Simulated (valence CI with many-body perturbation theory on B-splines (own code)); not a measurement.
**Ladder of approximations for Rn XXIII**

Computed by valence CI with perturbative core correlation (CI+MBPT): four valence electrons over a frozen Dirac-Fock core [Kr] 4d10 4f14, radial functions for each j: 11 s, 11 p, 9 d, 7 f, 5 g, 2 h, 1 i, with the one-electron correlation potential Σ1 (screened to all orders), the two-electron term Σ2, the three-electron term Σ3, Breit, model QED; selected single and double excitations, second order for the rest (own B-spline code, finite nucleus).

No measured levels were compared; by estimate levels hold to about 250 cm⁻¹ or 0.2 % of their energy and the worst to 1 %, as in measured heavy ions of charge 2 to 7. The list stops below the first excitations out of the core.

Each rung adds one term. CI alone is the Dirac-Coulomb CI over the frozen core; QED comes last and gives the full result, which names the levels. Energies are above (5s^2 5p1/2^2) J=0 on the same rung, in cm⁻¹.

Levels are named by their leading jj configuration (3d3/2^4 stands for four electrons in 3d with j = 3/2), which in mixed levels can hold well under half, so a name can repeat and another be missing.

| Level | CI alone | + Σ1 | + Σ2 | + Σ3 | + Breit | Full |
| --- | --- | --- | --- | --- | --- | --- |
| (5s^2 5p1/2 5p3/2) J=1 | 317954 | 322611 | 325554 | 325689 | 321951 | 322213 |
| (5s^2 5p1/2 5p3/2) J=2 | 336777 | 341471 | 343792 | 343861 | 340078 | 340339 |
| (5s^2 5p3/2^2) J=2 | 669344 | 678717 | 683663 | 683805 | 676329 | 676836 |
| (5s^2 5p3/2^2) J=0 | 710464 | 719892 | 723390 | 723454 | 716040 | 716542 |
| (5s 5p1/2^2 5p3/2) J=2 | 745711 | 751362 | 757530 | 757666 | 756394 | 752750 |

**Question.** How does the ionisation energy move along the ladder, and which term matters most?

**Answer.** CI alone 628.18, + Σ1 630.91, + Σ2 631.62, + Σ3 631.55, + Breit 630.64, + QED 630.63 eV. The largest step is Σ1, 2.74 eV. NIST lists 640 ± 30 eV (theoretical).

Run time: the run behind this took 71 s of wall time on one thread of Intel Xeon 6975P-C (Granite Rapids). The host was shared with other jobs, which can slow a run.
